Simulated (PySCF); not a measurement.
## Two-component Hartree-Fock for Ra⁵¹⁺ (radium, charge +51)

Start: [Kr] 4d1; 4d3/2 filled at m_j = +3/2. Calculated with PySCF 2.14 in an uncontracted even-tempered set (16 s from 7.7 bohr⁻², ratio 2.8; 14 p from 10 bohr⁻², ratio 2.8; 9 d from 10 bohr⁻², ratio 2.8; 3 f from 36 bohr⁻², ratio 3): generalised Hartree-Fock with the X2C-1e Hamiltonian and a Gaussian nucleus; one run each with spin-orbit coupling (SO) switched off, then screened by Boettger's factors.

```tsv
spinor shell	electrons	ε, spin-free (eV)	ε, screened SO (eV)	weight of nominal j (screened SO)	rms radius, screened SO (bohr)
1s1/2	2	-107255.4	-107194.0	1.000	0.0163
2s1/2	2	-22084.1	-22063.5	1.000	0.0660
2p1/2	2	-19072.6	-21326.0	1.000	0.0555
3s1/2	2	-7481.9	-7474.2	1.000	0.167
3p1/2	2	-6615.2	-7148.3	1.000	0.158
3p3/2	4	-6615.2	-6411.3	1.000	0.176
3d3/2	4	-5816.3	-5905.8	1.000	0.152
3d5/2	6	-5816.3	-5750.3	1.000	0.156
4s1/2	2	-3463.1	-3460.3	1.000	0.349
4p1/2	2	-3145.4	-3321.0	1.000	0.342
4p3/2	4	-3145.4	-3077.2	1.000	0.368
4d3/2	1	-2849.1	-2878.0	1.000	0.350
```

Q: Where does 2p3/2 lie, and what is the 2p spin-orbit splitting (screened SO)?

A: At -18240.9 eV, 3085.1 eV above 2p1/2.

```
   quantity     spin-free   screened SO
E (hartree)  -23035.07719  -23098.28233
        M_J           3/2           3/2
       ⟨J²⟩         4.178         3.750
       ⟨L²⟩         6.001         6.177
       ⟨S²⟩         0.750         0.926
```

Each row is a mean over spinors that exchange with the open shell spreads, by up to 16.309 eV (4p1/2).

Breit and QED terms are absent; they matter most for the inner s and p1/2 levels.

Densities and radii are taken from the X2C orbitals without a picture-change correction, which distorts them close to the nucleus.

Without spin-orbit coupling the j labels of p, d and f shells carry no meaning; the spin-free column gives the mean over the occupied spinors of each nl shell, and its ⟨J²⟩ belongs to a mixture of degenerate components.
